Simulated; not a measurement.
Species: (CH2=CHGeO1.5)8 cube (charge 0, multiplicity 1).

Calculation: the program with PBE-D3(BJ)/def2-SVP. No frequencies were computed at this level.

Input:
```yaml
crystal:
  periodic: [false, false, false]
  atoms:
    - { symbol: Ge, position_ang: [2.512765, 0.075997, 1.70817] }
    - { symbol: Ge, position_ang: [0.159665, 2.425556, 1.684912] }
    - { symbol: Ge, position_ang: [-2.203114, 0.083633, 1.624273] }
    - { symbol: Ge, position_ang: [0.153991, -2.261106, 1.641906] }
    - { symbol: Ge, position_ang: [2.569765, 0.126257, -1.615509] }
    - { symbol: Ge, position_ang: [0.187197, 2.448275, -1.641844] }
    - { symbol: Ge, position_ang: [-2.156972, 0.087534, -1.688053] }
    - { symbol: Ge, position_ang: [0.223571, -2.22759, -1.6872] }
    - { symbol: O, position_ang: [1.594491, 1.512603, 2.052145] }
    - { symbol: O, position_ang: [1.586449, -1.35364, 2.0375] }
    - { symbol: O, position_ang: [3.051373, 0.106396, 0.052122] }
    - { symbol: O, position_ang: [-1.275197, 1.499611, 2.012163] }
    - { symbol: O, position_ang: [0.196559, 2.945531, 0.025195] }
    - { symbol: O, position_ang: [-1.278287, -1.344706, 1.987633] }
    - { symbol: O, position_ang: [-2.708014, 0.087659, -0.03739] }
    - { symbol: O, position_ang: [0.210431, -2.744459, -0.026528] }
    - { symbol: O, position_ang: [1.629542, 1.540137, -1.991854] }
    - { symbol: O, position_ang: [1.65332, -1.301547, -2.018312] }
    - { symbol: O, position_ang: [-1.24102, 1.528469, -2.006991] }
    - { symbol: O, position_ang: [-1.220897, -1.326336, -2.046715] }
    - { symbol: C, position_ang: [4.105759, 0.083693, 2.851234] }
    - { symbol: C, position_ang: [4.363237, -0.839594, 3.759332] }
    - { symbol: H, position_ang: [4.783557, 0.912688, 2.698403] }
    - { symbol: H, position_ang: [3.689664, -1.666243, 3.916775] }
    - { symbol: H, position_ang: [5.250754, -0.802004, 4.374208] }
    - { symbol: C, position_ang: [0.15411, 4.022279, 2.821999] }
    - { symbol: C, position_ang: [-0.836648, 4.344327, 3.633288] }
    - { symbol: H, position_ang: [1.033118, 4.647878, 2.747169] }
    - { symbol: H, position_ang: [-1.713839, 3.722903, 3.713047] }
    - { symbol: H, position_ang: [-0.804672, 5.233657, 4.245822] }
    - { symbol: C, position_ang: [-3.791443, 0.071745, 2.774742] }
    - { symbol: C, position_ang: [-5.029572, -0.009225, 2.322405] }
    - { symbol: H, position_ang: [-3.594919, 0.133658, 3.836872] }
    - { symbol: H, position_ang: [-5.231476, -0.069642, 1.265319] }
    - { symbol: H, position_ang: [-5.880351, -0.014873, 2.988298] }
    - { symbol: C, position_ang: [0.159354, -3.883453, 2.742329] }
    - { symbol: C, position_ang: [-0.80854, -4.210477, 3.578959] }
    - { symbol: H, position_ang: [1.02508, -4.520814, 2.622362] }
    - { symbol: H, position_ang: [-1.673913, -3.579448, 3.701123] }
    - { symbol: H, position_ang: [-0.769947, -5.114827, 4.168769] }
    - { symbol: C, position_ang: [4.174113, 0.146163, -2.741715] }
    - { symbol: C, position_ang: [5.404927, 0.070292, -2.269376] }
    - { symbol: H, position_ang: [3.9927, 0.22287, -3.805156] }
    - { symbol: H, position_ang: [5.589545, -0.006708, -1.210065] }
    - { symbol: H, position_ang: [6.266485, 0.081104, -2.921136] }
    - { symbol: C, position_ang: [0.205741, 4.056744, -2.761775] }
    - { symbol: C, position_ang: [-0.730149, 4.347702, -3.646641] }
    - { symbol: H, position_ang: [1.052409, 4.713513, -2.615346] }
    - { symbol: H, position_ang: [-1.574365, 3.694492, -3.79751] }
    - { symbol: H, position_ang: [-0.684425, 5.242591, -4.250159] }
    - { symbol: C, position_ang: [-3.747346, 0.111473, -2.836659] }
    - { symbol: C, position_ang: [-3.864462, -0.595241, -3.946242] }
    - { symbol: H, position_ang: [-4.547504, 0.762662, -2.511077] }
    - { symbol: H, position_ang: [-3.070577, -1.244351, -4.278423] }
    - { symbol: H, position_ang: [-4.752419, -0.549561, -4.56007] }
    - { symbol: C, position_ang: [0.263397, -3.820907, -2.829507] }
    - { symbol: C, position_ang: [-0.791796, -4.297625, -3.464384] }
    - { symbol: H, position_ang: [1.2252, -4.308218, -2.913115] }
    - { symbol: H, position_ang: [-1.752861, -3.815748, -3.386255] }
    - { symbol: H, position_ang: [-0.732843, -5.181047, -4.083467] }
basis:
  gaussian: { orbitals: def2-svp }
hamiltonian:
  xc: pbe
  dispersion: d3bj
relax:
  max_steps: 150
  f_tol: 0.02
scf:
  lower_state_search: "off"
```

Output:

```
[...]
these checks for a lower state are left out or cut short: stability, starts, cluster_reference, orbital_swaps, neighbouring_geometries, increment
8444 factors; their error is unknown
mean field -493502.45589857 eV, -18135.8807462937 hartree, gradient 3.0e-6 eV, S^2 0.000000; 0 other end points of the search recorded, 0 dependent functions left out
reference -493502.45599952 eV, -18135.8807500033 hartree; 236, 236 occupied and 532, 532 virtual orbitals, 8444 factors
relax step  12: F+E_penalty+E_count = -493505.00379339 eV  Δ(F+E_penalty+E_count) = -5.210e-2 eV  max|allowed force component| = 7.972e-2 eV/Å  Δτ_max = 0.1500 Å  (20 SCF iters, accepted)
these checks for a lower state are left out or cut short: stability, starts, cluster_reference, orbital_swaps, neighbouring_geometries, increment
8444 factors; their error is unknown
mean field -493502.44863430 eV, -18135.8804793366 hartree, gradient 2.0e-6 eV, S^2 0.000000; 0 other end points of the search recorded, 0 dependent functions left out
reference -493502.44873516 eV, -18135.8804830431 hartree; 236, 236 occupied and 532, 532 virtual orbitals, 8444 factors
relax step  13: F+E_penalty+E_count = -493504.99889218 eV  Δ(F+E_penalty+E_count) = +4.901e-3 eV  max|allowed force component| = 2.704e-1 eV/Å  Δτ_max = 0.0295 Å  (22 SCF iters, rejected (line search))
these checks for a lower state are left out or cut short: stability, starts, cluster_reference, orbital_swaps, neighbouring_geometries, increment
8444 factors; their error is unknown
mean field -493502.45847402 eV, -18135.8808409397 hartree, gradient 1.9e-6 eV, S^2 0.000000; 0 other end points of the search recorded, 0 dependent functions left out
reference -493502.45857493 eV, -18135.8808446478 hartree; 236, 236 occupied and 532, 532 virtual orbitals, 8444 factors
relax step  14: F+E_penalty+E_count = -493505.00890107 eV  Δ(F+E_penalty+E_count) = -5.108e-3 eV  max|allowed force component| = 5.147e-2 eV/Å  Δτ_max = 0.0143 Å  (23 SCF iters, accepted)
these checks for a lower state are left out or cut short: stability, starts, cluster_reference, orbital_swaps, neighbouring_geometries, increment
8444 factors; their error is unknown
mean field evaluation 128: about -493502.4683 eV, gradient 5.4e-1 eV
mean field -493502.46932689 eV, -18135.8812397753 hartree, gradient 1.4e-6 eV, S^2 0.000000; 0 other end points of the search recorded, 0 dependent functions left out
reference -493502.46942776 eV, -18135.8812434821 hartree; 236, 236 occupied and 532, 532 virtual orbitals, 8444 factors
relax step  15: F+E_penalty+E_count = -493505.03015205 eV  Δ(F+E_penalty+E_count) = -2.125e-2 eV  max|allowed force component| = 1.571e-2 eV/Å  Δτ_max = 0.1000 Å  (20 SCF iters, accepted)
these checks for a lower state are left out or cut short: stability, starts, cluster_reference, orbital_swaps, neighbouring_geometries, increment
8444 factors; their error is unknown
mean field -493502.47209491 eV, -18135.8813414982 hartree, gradient 1.1e-6 eV, S^2 0.000000; 0 other end points of the search recorded, 0 dependent functions left out
reference -493502.47219603 eV, -18135.8813452141 hartree; 236, 236 occupied and 532, 532 virtual orbitals, 8444 factors
relax step  16: F+E_penalty+E_count = -493505.03903010 eV  Δ(F+E_penalty+E_count) = -8.878e-3 eV  max|allowed force component| = 1.629e-1 eV/Å  Δτ_max = 0.1490 Å  (20 SCF iters, accepted)
these checks for a lower state are left out or cut short: stability, starts, cluster_reference, orbital_swaps, neighbouring_geometries, increment
8444 factors; their error is unknown
mean field -493502.46785640 eV, -18135.8811857355 hartree, gradient 1.9e-6 eV, S^2 0.000000; 0 other end points of the search recorded, 0 dependent functions left out
reference -493502.46795753 eV, -18135.8811894521 hartree; 236, 236 occupied and 532, 532 virtual orbitals, 8444 factors
relax step  17: F+E_penalty+E_count = -493505.03799694 eV  Δ(F+E_penalty+E_count) = +1.033e-3 eV  max|allowed force component| = 2.042e-1 eV/Å  Δτ_max = 0.0695 Å  (21 SCF iters, rejected (line search))
these checks for a lower state are left out or cut short: stability, starts, cluster_reference, orbital_swaps, neighbouring_geometries, increment
8444 factors; their error is unknown
mean field -493502.47961451 eV, -18135.8816178383 hartree, gradient 1.9e-6 eV, S^2 0.000000; 0 other end points of the search recorded, 0 dependent functions left out
reference -493502.47971563 eV, -18135.8816215544 hartree; 236, 236 occupied and 532, 532 virtual orbitals, 8444 factors
relax step  18: F+E_penalty+E_count = -493505.04546711 eV  Δ(F+E_penalty+E_count) = -6.437e-3 eV  max|allowed force component| = 4.840e-2 eV/Å  Δτ_max = 0.0347 Å  (22 SCF iters, accepted)
these checks for a lower state are left out or cut short: stability, starts, cluster_reference, orbital_swaps, neighbouring_geometries, increment
8444 factors; their error is unknown
mean field evaluation 160: about -493502.4825 eV, gradient 1.9e-6 eV
mean field -493502.48247062 eV, -18135.8817227985 hartree, gradient 1.9e-6 eV, S^2 0.000000; 0 other end points of the search recorded, 0 dependent functions left out
reference -493502.48257179 eV, -18135.8817265163 hartree; 236, 236 occupied and 532, 532 virtual orbitals, 8444 factors
relax step  19: F+E_penalty+E_count = -493505.04761604 eV  Δ(F+E_penalty+E_count) = -2.149e-3 eV  max|allowed force component| = 3.585e-3 eV/Å  Δτ_max = 0.0447 Å  (21 SCF iters, accepted)
these checks for a lower state are left out or cut short: stability, starts, cluster_reference, orbital_swaps, neighbouring_geometries, increment
8444 factors; their error is unknown
mean field -493502.48370365 eV, -18135.8817681114 hartree, gradient 2.0e-6 eV, S^2 0.000000; 0 other end points of the search recorded, 0 dependent functions left out
reference -493502.48380490 eV, -18135.8817718322 hartree; 236, 236 occupied and 532, 532 virtual orbitals, 8444 factors
relax step  20: F+E_penalty+E_count = -493505.04930962 eV  Δ(F+E_penalty+E_count) = -1.694e-3 eV  max|allowed force component| = 3.543e-2 eV/Å  Δτ_max = 0.0856 Å  (20 SCF iters, accepted)
these checks for a lower state are left out or cut short: stability, starts, cluster_reference, orbital_swaps, neighbouring_geometries, increment
8444 factors; their error is unknown
mean field -493502.48400560 eV, -18135.8817792078 hartree, gradient 1.9e-6 eV, S^2 0.000000; 0 other end points of the search recorded, 0 dependent functions left out
reference -493502.48410685 eV, -18135.8817829288 hartree; 236, 236 occupied and 532, 532 virtual orbitals, 8444 factors
relax step  21: F+E_penalty+E_count = -493505.04965659 eV  Δ(F+E_penalty+E_count) = -3.470e-4 eV  max|allowed force component| = 3.419e-2 eV/Å  Δτ_max = 0.0360 Å  (21 SCF iters, accepted)
these checks for a lower state are left out or cut short: stability, starts, cluster_reference, orbital_swaps, neighbouring_geometries, increment
8444 factors; their error is unknown
mean field -493502.48430368 eV, -18135.8817901622 hartree, gradient 1.9e-6 eV, S^2 0.000000; 0 other end points of the search recorded, 0 dependent functions left out
reference -493502.48440493 eV, -18135.8817938830 hartree; 236, 236 occupied and 532, 532 virtual orbitals, 8444 factors
relax step  22: F+E_penalty+E_count = -493505.04996422 eV  Δ(F+E_penalty+E_count) = -3.076e-4 eV  max|allowed force component| = 1.371e-2 eV/Å  Δτ_max = 0.0306 Å  (22 SCF iters, accepted)
Total energy: -493505.05006547 eV, -18135.9760801687 hartree
Atom 0 at     2.544050     0.048771     1.688248 Å, force     0.001525     0.003694     0.004547 eV/Å
Atom 1 at     0.223757     2.411538     1.668145 Å, force    -0.002000     0.000577     0.002219 eV/Å
Atom 2 at    -2.148805     0.105146     1.658025 Å, force     0.000575     0.000295     0.000714 eV/Å
Atom 3 at     0.171918    -2.244813     1.679930 Å, force    -0.005074    -0.004493     0.002503 eV/Å
Atom 4 at     2.556912     0.060143    -1.612083 Å, force     0.003113     0.002025    -0.001509 eV/Å
Atom 5 at     0.220406     2.398701    -1.628268 Å, force    -0.003361     0.002218     0.000235 eV/Å
Atom 6 at    -2.135861     0.082040    -1.640781 Å, force     0.000679     0.003409    -0.000087 eV/Å
Atom 7 at     0.195646    -2.252775    -1.636528 Å, force    -0.001656    -0.003947     0.000232 eV/Å
Atom 8 at     1.385816     1.236856     2.338833 Å, force    -0.002454     0.000778    -0.000158 eV/Å
Atom 9 at     1.827908    -1.584432     1.663979 Å, force     0.005880    -0.001559    -0.000362 eV/Å
Atom 10 at     3.028011     0.534562     0.041390 Å, force     0.002567     0.003809     0.001773 eV/Å
Atom 11 at    -1.427656     1.734363     1.654941 Å, force     0.001240    -0.001297    -0.001057 eV/Å
Atom 12 at     0.736191     2.851150     0.017175 Å, force     0.001115    -0.000370    -0.001103 eV/Å
Atom 13 at    -0.970142    -1.044871     2.340712 Å, force     0.001783     0.000710     0.000334 eV/Å
Atom 14 at    -2.627332    -0.381119     0.009223 Å, force    -0.000037    -0.001058     0.001950 eV/Å
Atom 15 at    -0.293743    -2.692920     0.020221 Å, force    -0.002908    -0.000848    -0.000126 eV/Å
Atom 16 at     1.367087     1.203454    -2.287495 Å, force    -0.001464    -0.000244    -0.003775 eV/Å
Atom 17 at     1.842126    -1.574673    -1.614644 Å, force     0.002046    -0.003798     0.002435 eV/Å
Atom 18 at    -1.428324     1.716576    -1.590082 Å, force     0.001326    -0.002226     0.000903 eV/Å
Atom 19 at    -0.971725    -1.085641    -2.315843 Å, force    -0.003949    -0.000309    -0.002996 eV/Å
Atom 20 at     4.103536    -0.025872     2.823446 Å, force    -0.000430     0.004121    -0.002525 eV/Å
Atom 21 at     4.426930    -1.153270     3.480895 Å, force     0.004399    -0.006802    -0.002404 eV/Å
Atom 22 at     4.720400     0.884478     2.915807 Å, force    -0.003904    -0.004921    -0.001127 eV/Å
Atom 23 at     3.810894    -2.063679     3.389284 Å, force     0.002417     0.006713     0.001778 eV/Å
Atom 24 at     5.316200    -1.211255     4.132240 Å, force    -0.002427     0.000949     0.001412 eV/Å
Atom 25 at     0.182308     3.986156     2.783539 Å, force     0.002119    -0.001437    -0.001599 eV/Å
Atom 26 at    -0.944086     4.362585     3.413655 Å, force    -0.002555     0.000725     0.000132 eV/Å
Atom 27 at     1.113383     4.569573     2.883622 Å, force    -0.001434    -0.000486     0.001813 eV/Å
Atom 28 at    -1.876648     3.782661     3.311370 Å, force     0.002590    -0.000785    -0.000324 eV/Å
Atom 29 at    -0.979236     5.262876     4.051286 Å, force    -0.000457    -0.000471    -0.000082 eV/Å
Atom 30 at    -3.749033     0.107098     2.737931 Å, force     0.000161     0.000548     0.001231 eV/Å
Atom 31 at    -4.946590    -0.194303     2.205746 Å, force    -0.001074    -0.002177     0.000529 eV/Å
Atom 32 at    -3.648404     0.359107     3.807668 Å, force    -0.000458     0.000104    -0.004758 eV/Å
Atom 33 at    -5.047899    -0.450284     1.137681 Å, force     0.001690     0.001927     0.002105 eV/Å
Atom 34 at    -5.867846    -0.200527     2.813651 Å, force    -0.000505     0.000813     0.000728 eV/Å
Atom 35 at     0.108843    -3.796879     2.825356 Å, force    -0.010712    -0.007132     0.013110 eV/Å
Atom 36 at    -0.765713    -3.871838     3.844426 Å, force     0.011920     0.007063    -0.006871 eV/Å
Atom 37 at     0.814831    -4.619635     2.618023 Å, force    -0.011148     0.008662     0.003612 eV/Å
Atom 38 at    -1.471374    -3.049961     4.053583 Å, force     0.010157    -0.007785    -0.006496 eV/Å
Atom 39 at    -0.809829    -4.752661     4.508306 Å, force    -0.001055     0.000724    -0.004831 eV/Å
Atom 40 at     4.158099     0.068625    -2.688851 Å, force    -0.005955     0.001160    -0.001348 eV/Å
Atom 41 at     5.362214     0.307958    -2.141069 Å, force     0.007010    -0.004364     0.002141 eV/Å
Atom 42 at     4.051569    -0.127645    -3.769131 Å, force     0.000075     0.000517    -0.005224 eV/Å
Atom 43 at     5.468815     0.504764    -1.061283 Å, force    -0.000143     0.002597     0.003842 eV/Å
Atom 44 at     6.284575     0.315636    -2.747305 Å, force     0.000384     0.000913     0.000591 eV/Å
Atom 45 at     0.175266     3.957576    -2.764578 Å, force     0.003698    -0.001317     0.002883 eV/Å
Atom 46 at    -0.939437     4.293727    -3.436798 Å, force    -0.001494     0.000543    -0.000993 eV/Å
Atom 47 at     1.094002     4.563304    -2.843530 Å, force    -0.001686    -0.000276    -0.000751 eV/Å
Atom 48 at    -1.858705     3.689656    -3.356868 Å, force     0.000266    -0.000479     0.000228 eV/Å
Atom 49 at    -0.977026     5.182733    -4.089874 Å, force    -0.001467    -0.000177    -0.000844 eV/Å
Atom 50 at    -3.686462     0.085482    -2.792683 Å, force     0.002517     0.001024    -0.001839 eV/Å
Atom 51 at    -3.690831    -0.574951    -3.964095 Å, force    -0.005237     0.001447     0.003393 eV/Å
Atom 52 at    -4.570202     0.657168    -2.461133 Å, force    -0.000447     0.001348    -0.000735 eV/Å
Atom 53 at    -2.808937    -1.143964    -4.302982 Å, force     0.004031    -0.001970    -0.002424 eV/Å
Atom 54 at    -4.569910    -0.570488    -4.631493 Å, force    -0.000615     0.000520    -0.000125 eV/Å
Atom 55 at     0.172548    -3.824381    -2.757329 Å, force     0.002063    -0.008582    -0.003272 eV/Å
Atom 56 at    -0.802385    -4.034466    -3.658891 Å, force    -0.001585     0.012980    -0.007577 eV/Å
Atom 57 at     0.995167    -4.549629    -2.632083 Å, force    -0.012323     0.007933    -0.001367 eV/Å
Atom 58 at    -1.627344    -3.314177    -3.792371 Å, force     0.013710    -0.009433     0.006931 eV/Å
Atom 59 at    -0.817223    -4.932650    -4.300264 Å, force    -0.001046    -0.002104     0.004385 eV/Å
Dipole moment:    -0.135545    -0.044366    -0.020830 e Å
Checks for a lower state left out: stability, starts, cluster_reference, orbital_swaps, neighbouring_geometries, increment
```

Cost: around 40 core-minutes (rough).
